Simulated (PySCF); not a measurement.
**One molecule, a ladder of functionals, a line**

Molecule: `C[SiH2]OC=O`, C2H6O2Si.

Atoms are numbered as in `[CH3:1][SiH2:2][O:3][CH:4]=[O:5]` (H(Xn): hydrogen on atom n).

GIAO shieldings (ppm, equivalent atoms averaged) in PySCF on the PBE0-D3(BJ)/def2-SVP geometry, basis pcSseg-2, gas phase, non-relativistic:

```tsv
functional	exact exchange (%)	σ(Si2)	σ(O3)
BLYP	0	326.7	89.3
BP86	0	334.4	94.4
PBE	0	335.3	92.7
PBE0	25	351.8	110.2
mPW1PW91	25	350.7	110.2
BHandHLYP	50	360.2	122.9
HF	100	398.5	153.3
```

Q: Fit each shielding as a line in the percentage of exact exchange.

A: σ(Si2) = 332.6 + 0.65 x (rms 3.4 ppm); σ(O3) = 93.0 + 0.61 x (rms 1.9 ppm). The functionals also differ in their semilocal parts, which the line can't hold; Hartree–Fock has no correlation at all.

Q: What does the line predict for B3LYP (20 %), and what does the run give?

A: σ(Si2): 345.6 predicted, 339.8 computed; σ(O3): 105.2 predicted, 103.5 computed ppm.

Cost: 8 timed runs behind this (inputs of 11 atoms) took 23 to 69 s of wall time each (median 50 s), on one thread (processor not recorded). For example: BHandHLYP/pcSseg-2 NMR shielding, 23 s; BLYP/pcSseg-2 NMR shielding, 69 s. Each time covers all that its run computed.
